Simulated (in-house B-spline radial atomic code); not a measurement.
Whole-atom quantities along the 6-electron series, configuration 1s2 2s2 2p1/2(2). Breit and QED terms are first order and not part of the total energy; the density at the nucleus is averaged over the nuclear charge. Computed with a radial B-spline atomic code at the basis-set limit: Dirac-Hartree-Fock, jj configuration that fills j = l - 1/2 first, finite nuclei.

```
  ion   Z  E/Z² (Eh)  Σ<r²> (bohr²)  n(0)/Z³ (bohr⁻³)  Lamb diamagnetic shielding (ppm)  repulsion over attraction  Breit energy (eV)  self-energy (eV)  vacuum polarisation (eV)
Hf66+  72    -1.5793        0.02502            2.9149                           4474.29                   0.014513             245.96            321.22                   -58.601
Ta67+  73    -1.5841       0.024151            3.0287                           4563.01                     0.0143             257.53            338.16                   -62.622
 W68+  74          ?              ?                 ?                                 ?                          ?                  ?                 ?                         ?
Re69+  75    -1.5939        0.02252            3.2722                           4744.98                   0.013889              281.9            374.27                   -71.419
Os70+  76          ?              ?                 ?                                 ?                          ?                  ?                 ?                         ?
Ir71+  77    -1.6041       0.021018            3.5389                           4933.37                   0.013497             308.02            413.56                   -81.325
Pt72+  78    -1.6094       0.020311            3.6811                           5030.14                   0.013307             321.77            434.47                   -86.736
Au73+  79    -1.6147       0.019632            3.8347                           5128.75                   0.013122             335.99            456.29                   -92.485
Hg74+  80    -1.6202       0.018978            3.9915                           5229.22                   0.012941             350.71            479.04                    -98.58
Tl75+  81    -1.6258       0.018349             4.162                            5331.7                   0.012764             365.93            502.77                   -105.06
Pb76+  82    -1.6315       0.017744            4.3371                           5436.21                   0.012591             381.68            527.53                   -111.93
Bi77+  83    -1.6373       0.017161            4.5238                           5542.88                   0.012421             397.97            553.34                   -119.22
Po78+  84          ?              ?                 ?                                 ?                          ?                  ?                 ?                         ?
At79+  85    -1.6492       0.016057             4.938                           5763.11                   0.012092             432.23            608.33                   -135.22
Rn80+  86    -1.6554       0.015535            5.0999                           5876.35                   0.011933             450.21            637.59                   -143.84
Fr81+  87    -1.6617       0.015031            5.3365                           5992.64                   0.011777             468.84             668.1                   -153.13
```

Fill in the row of W68+.

E/Z² (Eh): -1.589; Σ<r²> (bohr²): 0.023319; n(0)/Z³ (bohr⁻³): 3.1461; Lamb diamagnetic shielding (ppm): 4653.21; repulsion over attraction: 0.014092; Breit energy (eV): 269.5; self-energy (eV): 355.83; vacuum polarisation (eV): -66.888.

Fill in the row of Os70+.

E/Z² (Eh): -1.599; Σ<r²> (bohr²): 0.021754; n(0)/Z³ (bohr⁻³): 3.396; Lamb diamagnetic shielding (ppm): 4838.3; repulsion over attraction: 0.01369; Breit energy (eV): 294.73; self-energy (eV): 393.51; vacuum polarisation (eV): -76.217.

Fill in the row of Po78+.

E/Z² (Eh): -1.6432; Σ<r²> (bohr²): 0.016599; n(0)/Z³ (bohr⁻³): 4.7123; Lamb diamagnetic shielding (ppm): 5651.72; repulsion over attraction: 0.012255; Breit energy (eV): 414.8; self-energy (eV): 580.27; vacuum polarisation (eV): -126.96.

With what power of Z does the column «Breit energy (eV)» change over this range?

A fit of the logarithm of its size against log Z from Z = 72 to 87 has slope 3.41.

Cost: 16 timed runs behind this needed 0.08 to 0.25 s of wall time each (median 0.12 s), on one thread (processor not recorded).
